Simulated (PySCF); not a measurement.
**Complete the spectrum of C4H10OSSi**

C4H10OSSi.
Atom-mapped SMILES: `[CH3:1][C:2](=[O:3])[CH2:4][S:5][CH2:6][SiH3:7]` (hydrogens: H8, H9, H10 on C1; H11, H12 on C4; H13, H14 on C6; H15, H16, H17 on Si7)

Level of theory: TDDFT B3LYP/def2-SVPD, vertical, gas phase, core orbitals frozen in the response in PySCF. Isolated species at its GFN2-xTB geometry (one conformer only). Torsions of this conformer, `[CH3:1][C:2](=[O:3])[CH2:4][S:5][CH2:6][SiH3:7]`: C1–C2–C4–S5 86°, C2–C4–S5–C6 73°, C4–S5–C6–Si7 -169°.

Lowest singlets, with some entries withheld (?).

```tsv
state	E (eV)	f	main configurations (H = HOMO, L = LUMO)
S1	4.06	0.016	H→L (85%), H-1→L (12%)
S2	4.81	0.0054	H-1→L (82%), H→L (12%)
S3	5.48	0.0093	H→L+1 (86%)
S4	5.74	0.0032	H→L+2 (92%)
S5	?	?	?
S6	?	?	?
S7	6.49	0.019	H→L+5 (73%), H-1→L+2 (9%), H-1→L+1 (8%)
S8	6.67	0.014	H-1→L+1 (60%), H-1→L+2 (13%), H→L+5 (12%)
```

Task: What stands in place of each question mark?

Result: 
- S5: E = 5.98 eV; f = 0.0051; H→L+3 (95%)
- S6: E = 6.40 eV; f = 0.0024; H→L+4 (94%)

Task: How far apart are S2 and S3, in eV and cm⁻¹?

Result: 5.479 − 4.806 = 0.673 eV, or about 5430 cm⁻¹.

Task: What is the mean static polarisability from the same response equations?

Result: 101.5 au (15.04 Å³), with principal values 86.7, 94.6 and 123.3 au.

Task: Where do the lowest triplets lie (Tamm–Dancoff)?

Result: T1 3.56 eV, H→L (78%), H-1→L (20%); T2 4.39 eV, H-1→L (70%), H→L (19%); T3 5.20 eV, H→L+1 (77%). E(S1) − E(T1) = +0.50 eV.

Time and hardware: the TDDFT B3LYP/def2-SVPD run behind this (17 atoms in its input) took 99 s (wall time) on one thread of Arm Neoverse N1, with a peak memory of 0.89 GiB. The host was shared with other jobs.
